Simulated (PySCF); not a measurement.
Two-component Hartree-Fock for Lr⁹²⁺ (lawrencium, charge +92)

Start: [Ne] 3s1; 3s1/2 filled at m_j = +1/2. Calculated with PySCF 2.14 in an uncontracted even-tempered set (17 s from 44 bohr⁻², ratio 2.4; 15 p from 57 bohr⁻², ratio 2.4; 4 d from 180 bohr⁻², ratio 2.6; 4 f from 270 bohr⁻², ratio 2.6): generalised Hartree-Fock with the X2C-1e Hamiltonian and a Gaussian nucleus; one run each with spin-orbit coupling (SO) switched off, then screened by Boettger's factors.

```csv
spinor shell,electrons,"ε, spin-free (eV)","ε, screened SO (eV)",weight of nominal j (screened SO),"rms radius, screened SO (bohr)"
1s1/2,2,-164368.1,-164243.7,1.000,0.0127
2s1/2,2,-40039.2,-40007.4,1.000,0.0510
2p1/2,2,-33843.2,-39160.6,1.000,0.0421
2p3/2,4,-33843.2,-32159.7,1.000,0.0527
3s1/2,1,-16278.5,-16272.6,1.000,0.124
```

```tsv
quantity	spin-free	screened SO
E (hartree)	-24256.99357	-24404.70616
M_J	1/2	1/2
⟨J²⟩	0.750	0.750
⟨L²⟩	0.000	0.172
⟨S²⟩	0.750	0.922
```

Each row is a mean over spinors that exchange with the open shell spreads, by up to 37.198 eV (1s1/2).

Breit and QED terms are absent; they matter most for the inner s and p1/2 levels.

Densities and radii are taken from the X2C orbitals without a picture-change correction, which distorts them close to the nucleus.

Without spin-orbit coupling the j labels of p, d and f shells carry no meaning; the spin-free column gives the mean over the occupied spinors of each nl shell.
